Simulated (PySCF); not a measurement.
C5H6F2.
SMILES with atom numbers: `[CH3:1][C:2]([F:3])([F:4])[C:5]1=[CH:6][CH2:7]1` (hydrogens: H8, H9, H10 on C1; H11 on C6; H12, H13 on C7)

Geometry (PBE0-D3(BJ)/def2-SVP, Å), atoms numbered from 1 in this order:
```
atom  x, y, z in Å
C1    -1.4604   -0.1284   -0.6559
C2    -0.5626   -0.2416    0.5502
F3    -1.0082    0.6080    1.5174
F4    -0.6485   -1.4962    1.0628
C5     0.8588    0.0709    0.2675
C6     2.0980   -0.2981    0.1856
C7     1.8149    1.1323   -0.1775
H8    -2.4931   -0.3382   -0.3442
H9    -1.1553   -0.8540   -1.4212
H10   -1.4054    0.8861   -1.0718
H11    2.8564   -1.0691    0.2889
H12    2.0868    1.9386    0.5211
H13    1.8395    1.4423   -1.2347
```

Computed with PBE0-D3(BJ)/def2-SVP geometry optimisation, gas phase in PySCF 2.14.0.

Masses are those of the commonest isotopes; rigid-rotor values at the optimised geometry. The values belong to one conformer with, in the numbering `[CH3:1][C:2]([F:3])([F:4])[C:5]1=[CH:6][CH2:7]1`, C1–C2–C5–C6 -115°.

Task: What are A, B and C (cm⁻¹)?

Result: Ia = 117.72, Ib = 250.21, Ic = 266.64 u·Å²; 505379 MHz·u·Å²/I gives 4293, 2020 and 1895 MHz, that is A = 0.14320, B = 0.06737, C = 0.06322 cm⁻¹.

Task: What kind of rotor is it?

Result: An asymmetric top. Ray's parameter κ = (2B − A − C)/(A − C) = -0.896; −1 is the prolate and +1 the oblate limit.

Task: What does the inertial defect say?

Result: Not planar: Δ = Ic − Ia − Ib = -101.29 u·Å². For a rigid frame Δ = −2 Σ m c², so Σ m c² = 50.65 u·Å² lies off the ab plane: 9.34 from hydrogen and 41.30 from heavier atoms. The atom farthest from that plane is 2.16 Å away.

Task: Give the other two planar moments, Paa and Pbb, and the rms extents of the mass along the axes.

Result: Paa = Σ m a² = (Ib + Ic − Ia)/2 = 199.57 and Pbb = Σ m b² = (Ia + Ic − Ib)/2 = 67.07 u·Å². With the mass M = 104.04 u, the rms extents √(P/M) along a, b and c are 1.38, 0.80, 0.70 Å.

Task: Where do the levels up to J = 5 lie, in K?

Result: Above 0(0,0), as E/k:
J = 1: 1(0,1) 0.188, 1(1,1) 0.297, 1(1,0) 0.303
J = 2: 2(0,2) 0.563, 2(1,2) 0.667, 2(1,1) 0.685, 2(2,1) 1.012, 2(2,0) 1.012
J = 3: 3(0,3) 1.126, 3(1,3) 1.221, 3(1,2) 1.257, 3(2,2) 1.576, 3(2,1) 1.577, 3(3,1) 2.136, 3(3,0) 2.136
J = 4: 4(0,4) 1.875, 4(1,4) 1.961, 4(1,3) 2.020, 4(2,3) 2.327, 4(2,2) 2.331, 4(3,2) 2.888, 4(3,1) 2.888, 4(4,1) 3.673, 4(4,0) 3.673
J = 5: 5(0,5) 2.810, 5(1,5) 2.884, 5(1,4) 2.974, 5(2,4) 3.266, 5(2,3) 3.274, 5(3,3) 3.829, 5(3,2) 3.829, 5(4,2) 4.613, 5(4,1) 4.613, 5(5,1) 5.621, 5(5,0) 5.621
Those of J = 1 are B + C, A + C and A + B.

Task: Predict some low-J microwave lines.

Result: The dipole components are |μa| = 0.94 D, |μb| = 0.42 D, |μc| = 1.68 D. The squared components, which scale the intensities, stand as 0.32 : 0.06 : 1.00 (a : b : c). Some lines, for components of 0.1 D or more:

| type | branch | J(Ka,Kc) | MHz | lower level (cm⁻¹) |
| --- | --- | --- | --- | --- |
| a | Q | 2(1,1) ← 2(1,2) | 373 | 0.463 |
| c | Q | 4(1,4) ← 4(0,4) | 1775 | 1.303 |
| c | Q | 3(1,3) ← 3(0,3) | 1984 | 0.783 |
| b | R | 2(0,2) ← 1(1,1) | 5552 | 0.206 |
| c | Q | 4(2,3) ← 4(1,3) | 6394 | 1.404 |
| b | Q | 4(2,2) ← 4(1,3) | 6468 | 1.404 |
| b | Q | 2(2,0) ← 2(1,1) | 6825 | 0.476 |
| b | Q | 2(2,1) ← 2(1,2) | 7193 | 0.463 |
| a | R | 2(1,2) ← 1(1,1) | 7706 | 0.206 |
| b | R | 2(1,2) ← 1(0,1) | 9979 | 0.131 |
| a | R | 3(1,3) ← 2(1,2) | 11556 | 0.463 |
| b | Q | 3(3,1) ← 3(2,2) | 11681 | 1.095 |
| a | R | 3(2,2) ← 2(2,1) | 11746 | 0.703 |
| b | R | 4(0,4) ← 3(1,3) | 13627 | 0.849 |
| a | R | 4(1,4) ← 3(1,3) | 15402 | 0.849 |
| a | R | 4(0,4) ← 3(0,3) | 15612 | 0.783 |
| a | R | 4(2,2) ← 3(2,1) | 15706 | 1.096 |
| c | R | 4(2,2) ← 3(1,2) | 22367 | 0.874 |
| c | R | 3(3,1) ← 2(2,1) | 23426 | 0.703 |
| b | R | 3(3,0) ← 2(2,1) | 23427 | 0.703 |

No frequency check. No vibrational averaging or centrifugal distortion is included, and the geometry carries the error of its method. A rigid rotor knows nothing of internal rotation, which can split or shift real lines.

Cost: the PBE0-D3(BJ)/def2-SVP geometry optimisation behind this (13 atoms in its input) took 1.8 min (wall time) on one thread of Arm Neoverse V2, with a peak memory of 0.54 GiB. The host was shared, so the time is rough.
